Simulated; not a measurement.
`CB(C)N[SiH3]` and `CB(C)CO` differ in one atom or group.

PBE0-D4/def2-TZVP geometries, multiplicity 1. Each molecule was computed in one conformer, which needn't be the lowest.

```json
{"property": "HOMO–LUMO gap (PBE0/def2-TZVPP) / eV", "`CB(C)N[SiH3]`": "8.42"}
{"property": "LUMO energy (B3LYP/def2-TZVPP) / eV", "`CB(C)N[SiH3]`": "0.11"}
{"property": "LUMO energy (PBE0/def2-TZVPP) / eV", "`CB(C)N[SiH3]`": "0.37"}
{"property": "LUMO energy (ωB97M-V/def2-TZVPP) / eV", "`CB(C)N[SiH3]`": "1.77"}
{"property": "HOMO energy (ωB97M-V/def2-TZVPP) / eV", "`CB(C)N[SiH3]`": "-10.35"}
{"property": "size of the dipole moment (PBE/def2-TZVPP) / D", "`CB(C)N[SiH3]`": "0.72"}
```

**Question.** Give the same properties after the change, and the shifts. (Estimate.)

**Answer.** The program gave:
```tsv
property	`CB(C)CO`	shift
HOMO–LUMO gap (PBE0/def2-TZVPP) / eV	7.14	-1.28
LUMO energy (B3LYP/def2-TZVPP) / eV	-0.63	-0.74
LUMO energy (PBE0/def2-TZVPP) / eV	-0.39	-0.76
LUMO energy (ωB97M-V/def2-TZVPP) / eV	1.61	-0.16
HOMO energy (ωB97M-V/def2-TZVPP) / eV	-9.95	0.40
size of the dipole moment (PBE/def2-TZVPP) / D	1.79	1.07
```

With PBE0 the HOMO rises by 0.52 eV and the LUMO falls by 0.76 eV, so the gap narrows by about 1.28 eV. PBE moves the HOMO by 0.85 eV and ωB97M-V by 0.40 eV. Dipoles are sizes alone; their direction can turn.

B3LYP here is the variant with VWN-RPA as its local correlation; programs differ in this.

Positive LUMOs are unbound, so they and the gaps depend on the basis.

Wall-clock times of runs on species here (14 to 15 atoms): PBE0-D4/def2-TZVPP single point (2 runs), 3.9 to 4.8 s each; B97M-V/def2-TZVPP single point, 10 s; wB97M-V/def2-TZVPP single point (2 runs), 14 to 20 s each; PBE0-D4/def2-TZVP relaxation (2 runs), 67 s to 1.7 min each; PBE0-D4/def2-TZVP vibrational analysis, 4.8 min. They ran on 4 threads of Arm Neoverse N1 (where recorded). Some hosts were shared, so the times are rough. The program was a development build.
